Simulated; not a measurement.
PBE against PBE0 for W(O)2(OH), multiplicity 2. Each level is taken at its own relaxed geometries (where no basis is named, def2-TZVP with def2 ECPs; DFT functionals carry a dispersion term only where D3 is named).

The structure compared is the lowest at PBE0 among those that both levels reach and that pass the checks made (modes over 15 cm⁻¹, clear bonding, no singlet with degenerate open orbitals and, where defined, T1 under 0.022 for singlets or 0.03 for open shells and <S²> within 0.1 of the pure value). Its geometry at PBE0:

```xyz
5

W      0.2420    -0.5564     0.0978
O      1.9410    -0.7030     0.0549
O     -0.3836    -0.9119     1.6436
O     -0.5357     0.7821    -0.9704
H     -1.2637     1.3892    -0.8260
```
Charge 0, spin multiplicity 2.

```csv
quantity,PBE,PBE0,PBE − PBE0
mean O–H bond (Å),0.971,0.959,+0.012
shortest O–W bond (Å),1.724,1.705,+0.019
longest O–W bond (Å),1.899,1.881,+0.018
highest mode (cm⁻¹),3750,3918,-168
harmonic zero-point energy (kcal/mol),11.41,11.83,-0.42
```

The ab initio and DFT runs are unrestricted. Only some starts were tried; other isomers or loose complexes may lie lower. Modes are matched by rank, not by symmetry. 

PBE0 is itself an approximate functional, so these are differences between two approximations. Differences are taken before rounding.
Like structures have the same bonds, angles within 12° and torsions within 30°; open shells and d-metal species must also agree within 0.045 Å and 12 % in the top mode, and such a diatomic may not be both longer by over 0.015 Å and stiffer by over 3 % at one level, to screen out the grossest mismatches of electronic state.
Spin–orbit coupling is left out, which matters for heavy atoms. The multiplicity was held at 2; other spin states were not compared, and one may lie lower.
Bonds are judged by distance (1.2 times the sum of covalent radii, 1.32 for bridging hydrogen, 1.5 where pieces are held stiffly; atoms across a flat four-ring of two O, N, S or halogen bridges, and doubly bridged s-block atoms, are not joined).
